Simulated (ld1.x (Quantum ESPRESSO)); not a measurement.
## How hard is this selenium (Se) RRKJ potential?

selenium (Se), norm-conserving RRKJ (Kleinman–Bylander form), made with ld1.x (Quantum ESPRESSO) 7.5 (BLYP, fully relativistic). Core [Ar] 3d10, reference 4s2 4p3.75 (charge +0.25). Waves: 4p (bound): rc 1.55 bohr; 4d channel at 0.25 Ry: rc 1.45 bohr; 4s (bound): rc 1.35 bohr. Local part: the s channel. Core correction: none. rho0 = 0.001.

Open shells are filled in proportion to 2j + 1 (rel_dist='average').

The pseudo-atom Hamiltonian at the reference potential is diagonalised in spherical Bessel functions j_l(qr) that vanish at 20 bohr, with q² up to the cutoff. All-electron valence levels (Ry): 4p1/2 -0.6416, 4p3/2 -0.6124, 4s -1.4288.

Task: How do the lowest levels (Ry) of each channel move with the cutoff, and are there ghosts?

Result:

| cutoff (Ry) | p1/2 #1 | p1/2 #2 | p3/2 #1 | d3/2 #1 | d5/2 #1 | d5/2 #2 | s #1 | s #2 | f #1 | f #2 | Σ f·Δε (mRy) |
| --- | --- | --- | --- | --- | --- | --- | --- | --- | --- | --- | --- |
| 8 | -0.6028 | -0.0325 | -0.5794 | 0.0066 | 0.0066 | 0.0801 | -1.2912 | -0.1065 | 0.0743 | 0.1925 | 406.4 |
| 15 | -0.6154 | -0.0329 | -0.5909 | 0.0064 | 0.0064 | 0.0797 | -1.4029 | -0.1161 | 0.0743 | 0.1925 | 138.6 |
| 21 | -0.6324 | -0.0336 | -0.6015 | 0.0062 | 0.0062 | 0.0793 | -1.4161 | -0.1176 | 0.0743 | 0.1925 | 64.2 |
| 35 | -0.6422 | -0.0345 | -0.6113 | 0.0047 | 0.0046 | 0.0759 | -1.4216 | -0.1179 | 0.0743 | 0.1925 | 18.2 |
| 45 | -0.6425 | -0.0368 | -0.6122 | -0.3376 | -0.3176 | 0.0192 | -1.4267 | -0.1183 | 0.0743 | 0.1925 | 5.9 |
| 60 | -4.9675 | -0.6416 | -0.6124 | -5.7580 | -5.7571 | 0.0086 | -1.4280 | -0.1184 | 0.0743 | 0.1925 | 1.8 |
| 80 | -6.7702 | -0.6416 | -0.6125 | -6.7126 | -6.7347 | 0.0083 | -1.4284 | -0.1185 | 0.0743 | 0.1925 | 1.0 |
| 110 | -7.3800 | -0.6416 | -0.6125 | -6.7417 | -6.7645 | 0.0083 | -1.4288 | -0.1185 | 0.0743 | 0.1925 | 0.2 |
| 400 | -7.5531 | -0.6416 | -0.6125 | -6.7548 | -6.7777 | 0.0083 | -1.4288 | -0.1185 | 0.0743 | 0.1925 | 0.0 |

Result: ghost states, extra bound levels that the all-electron valence spectrum of the same l lacks: p1/2 at -102.8 eV, d5/2 at -92.2 eV, d3/2 at -91.9 eV (a true bound ghost makes a file unfit for plane-wave use); 10 mRy is reached at 40 Ry and 1 mRy at 90 Ry.

The run behind this took 3.7 s (wall time) on one thread (processor not recorded).
